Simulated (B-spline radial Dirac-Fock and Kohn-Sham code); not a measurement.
**Scattering functions of Cm³⁺**

System: Cm³⁺, configuration [Rn] 5f7.

Model: Dirac-Fock densities. Program: a radial atomic solver. f₀ is the Fourier transform of the spherical electron density, S the Waller-Hartree incoherent function, and s = sin θ/λ. The electron scattering factor follows from the Mott-Bethe formula f_e = 0.023934 Å⁻¹·(Z − f₀)/s².

```csv
s (Å⁻¹),f₀,S,f_e (Å)
0,93.000,0.000,–
0.09,90.158,2.894,17.263
0.11,88.857,4.076,14.129
0.13,87.377,5.327,12.211
0.16,84.900,7.236,10.377
0.2,81.298,9.707,8.797
0.25,76.651,12.606,7.409
0.3,72.155,15.342,6.341
0.37,66.437,18.951,5.168
0.46,60.190,23.132,4.051
0.56,54.442,27.238,3.172
0.69,48.276,32.076,2.399
0.84,42.466,37.124,1.816
1.03,36.591,42.751,1.340
1.27,30.750,48.576,0.968
1.56,25.122,53.863,0.697
1.91,19.997,58.892,0.499
2.34,16.027,64.159,0.350
2.87,13.361,69.588,0.240
3.52,11.103,74.534,0.164
4.32,8.601,78.595,0.112
5.29,6.413,81.918,0.077
6.49,5.053,84.757,0.052
```

f₀ starts at the number of electrons, 93, and has fallen to half at s ≈ 0.74 Å⁻¹. The sum of ⟨r²⟩ over the electrons is 50.12 bohr². For an ion f_e diverges as s goes to zero, because of the net charge.

Values without a named source are computed, but for edge energies of neutral atoms, which are taken from tables.
